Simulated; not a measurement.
**Molecular dynamics, step by step**

CH₄BFO, closed shell, PBE0-D4/def2-SVP. Settings (timestep in fs, temperature in K, friction in 1/fs; T counts 24 degrees of freedom, while the starting velocities carry no drift of the centre of mass, so T starts below the set value):

```yaml
hamiltonian: {xc: pbe0, dispersion: d4}
md: {n_steps: 30, timestep: 0.25, temperature: 300, ensemble: nvt_langevin, seed: 429, friction: 0.002, initial_velocities: maxwell_boltzmann}
```

Start, the saddle point found with PBE0-D4 in triple zeta (not stationary at another level):

```tsv
atom	x (Å)	y (Å)	z (Å)
B1	-0.0127	-0.7234	-0.0658
H2	0.4844	-0.8132	-1.3016
O3	-1.2486	-0.0655	-0.0715
C4	-0.2208	0.8034	0.3578
H5	0.8487	-0.0732	-0.7676
F6	0.3927	-1.7811	0.6605
H7	-0.0907	1.7001	-0.2462
H8	-0.1531	0.9526	1.4345
```

| step | time (fs) | potential energy less the start (meV) | kinetic energy (meV) | T (K) |
| --- | --- | --- | --- | --- |
| 0 | 0.00 | 0.0 | 271.4 | 262 |
| 2 | 0.50 | 3.4 | 275.9 | 267 |
| 4 | 1.00 | 20.8 | 253.2 | 245 |
| 6 | 1.50 | 46.3 | 226.3 | 219 |
| 8 | 2.00 | 74.4 | 200.3 | 194 |
| 10 | 2.50 | 98.9 | 174.4 | 169 |
| 12 | 3.00 | 115.7 | 158.9 | 154 |
| 14 | 3.50 | 122.1 | 154.0 | 149 |
| 16 | 4.00 | 118.8 | 162.8 | 157 |
| 18 | 4.50 | 106.9 | 176.6 | 171 |
| 20 | 5.00 | 90.9 | 194.9 | 189 |
| 22 | 5.50 | 77.1 | 203.0 | 196 |
| 24 | 6.00 | 70.7 | 210.4 | 203 |
| 26 | 6.50 | 75.8 | 206.9 | 200 |
| 28 | 7.00 | 91.6 | 188.6 | 182 |
| 30 | 7.50 | 112.9 | 163.3 | 158 |

Step 2, positions (Å) and forces (eV/Å):

| atom | x | y | z | Fx | Fy | Fz |
| --- | --- | --- | --- | --- | --- | --- |
| B1 | -0.011 | -0.721 | -0.069 | -0.299 | -0.070 | 0.339 |
| H2 | 0.484 | -0.816 | -1.305 | -0.041 | -0.114 | -0.255 |
| O3 | -1.251 | -0.066 | -0.069 | 0.337 | 0.034 | 0.034 |
| C4 | -0.220 | 0.806 | 0.357 | -0.205 | -0.471 | 0.425 |
| H5 | 0.852 | -0.084 | -0.781 | 0.182 | 0.182 | 0.028 |
| F6 | 0.393 | -1.783 | 0.660 | -0.026 | 0.119 | -0.064 |
| H7 | -0.088 | 1.698 | -0.253 | 0.054 | 0.335 | -0.156 |
| H8 | -0.150 | 0.958 | 1.454 | -0.002 | -0.014 | -0.352 |

Step 6, positions (Å) and forces (eV/Å):

```csv
atom,x,y,z,Fx,Fy,Fz
B1,-0.008,-0.716,-0.074,-0.407,-0.117,0.775
H2,0.484,-0.824,-1.312,-0.052,-0.142,-0.319
O3,-1.256,-0.068,-0.063,0.601,0.095,-0.014
C4,-0.219,0.810,0.357,-0.190,-0.577,1.321
H5,0.858,-0.104,-0.806,0.179,0.187,0.011
F6,0.394,-1.786,0.660,-0.079,0.353,-0.284
H7,-0.085,1.695,-0.266,0.025,0.326,-0.070
H8,-0.144,0.968,1.490,-0.077,-0.126,-1.420
```

Step 12, positions (Å) and forces (eV/Å):

```csv
atom,x,y,z,Fx,Fy,Fz
B1,-0.004,-0.709,-0.081,-0.477,-0.172,1.215
H2,0.480,-0.838,-1.329,-0.053,-0.098,-0.284
O3,-1.262,-0.070,-0.055,0.945,0.174,-0.071
C4,-0.218,0.817,0.357,-0.174,-0.678,1.691
H5,0.870,-0.128,-0.842,0.079,0.098,0.002
F6,0.396,-1.791,0.660,-0.148,0.661,-0.565
H7,-0.079,1.694,-0.285,-0.035,0.194,0.127
H8,-0.136,0.979,1.518,-0.136,-0.179,-2.114
```

Last step (30):

```xyz
8
angstrom
B -0.0001 -0.6914 -0.0847
H 0.4735 -0.8834 -1.4050
O -1.2749 -0.0750 -0.0315
C -0.2172 0.8290 0.3717
H 0.9026 -0.2064 -0.9583
F 0.3989 -1.7995 0.6511
H -0.0729 1.6942 -0.3095
H -0.1282 0.9997 1.4034
```

Hardware: 2 CPU threads of an Intel Xeon Platinum 8488C, shared host. Wall time about 28 s.
